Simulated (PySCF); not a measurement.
bromotrifluoromethane cation (CBrF3), SMILES FC(Br)(F)F (connectivity only; charge and spin as stated), charge +1, multiplicity 2.

The structure is a stationary point at PBE0-D3(BJ)/def2-SVP. The geometry has at least one imaginary mode, so it is a saddle point at that level. The spin state was assumed, not searched.

Level of theory: B3LYP/def2-TZVP (PySCF).

### Question
Estimate the frontier levels, dipole moment and polarisability. (Estimate from the structure and the level; the computed values follow.)

### Answer

The α spin, highest occupied and lowest empty level is -15.82 and -9.44 eV. The β spin, highest occupied and lowest empty level is -15.44 and -13.28 eV, the dipole moment about the centre of nuclear charge comes out as 0.18 D and the mean static polarisability is 33.7 bohr³ (4.99 Å³). The polarisability, principal values comes out as 26.2, 26.9, 47.9 bohr³ and the ⟨S²⟩ comes out as 0.754 (pure state 0.75).
